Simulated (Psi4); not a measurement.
Two rigid molecules brought together: F2 ··· H6Si2 (SMILES FF and [SiH3][SiH3]). Monomers: optimised at B3LYP-D3(BJ) (def2-TZVP), held rigid. Orientation: a random orientation, not optimised. The monomers approach along the line of their centres of mass (distance R); nothing else relaxes.

Geometry at R = 3.60 Å (first 2 atoms: monomer A):
```
10

F      0.6982     0.0000     0.0000
F     -0.6982     0.0000     0.0000
Si     0.9640    -3.3747     1.1285
Si     1.8279    -1.9750     2.7990
H     -0.2958    -4.0081     1.5887
H      1.9383    -4.4430     0.7977
H      0.6807    -2.5945    -0.1007
H      2.1111    -2.7552     4.0283
H      0.8535    -0.9067     3.1297
H      3.0877    -1.3416     2.3390
```

PBE/def2-TZVP, counterpoise-corrected (Psi4); PBE-D3(BJ)/def2-TZVP, counterpoise-corrected (Psi4); SAPT0/jun-cc-pVDZ, frozen core (Psi4).

Interaction energies in kcal/mol; the last columns give the difference from SAPT0:

```
R / Å  PBE/def2-TZVP  PBE-D3(BJ)/def2-TZVP  SAPT0/jun-cc-pVDZ  PBE/def2-TZVP − SAPT0/jun-cc-pVDZ  PBE-D3(BJ)/def2-TZVP − SAPT0/jun-cc-pVDZ
-----  -------------  --------------------  -----------------  ---------------------------------  ----------------------------------------
3.03            4.03                  3.08               4.48                              -0.45                                     -1.41
3.16            2.62                  1.73               2.96                              -0.34                                     -1.23
3.40            1.04                  0.29               1.26                              -0.22                                     -0.98
3.60            0.37                 -0.28               0.53                              -0.17                                     -0.81
3.77            0.06                 -0.49               0.20                              -0.14                                     -0.69
4.04           -0.15                 -0.58              -0.05                              -0.10                                     -0.53
4.28           -0.19                 -0.53              -0.12                              -0.07                                     -0.41
4.63           -0.16                 -0.39              -0.12                              -0.04                                     -0.27
5.12           -0.09                 -0.22              -0.09                               0.00                                     -0.14
5.83           -0.02                 -0.09              -0.04                               0.02                                     -0.04
6.77            0.00                 -0.03              -0.02                               0.02                                     -0.01
8.11            0.00                 -0.01              -0.01                               0.01                                      0.00
```

PBE/def2-TZVP is furthest from SAPT0/jun-cc-pVDZ at 3.03 (-0.45 kcal/mol, below); its mean absolute difference over the points is 0.13 kcal/mol.

PBE-D3(BJ)/def2-TZVP is furthest from SAPT0/jun-cc-pVDZ at 3.03 (-1.41 kcal/mol, below); its mean absolute difference over the points is 0.54 kcal/mol.
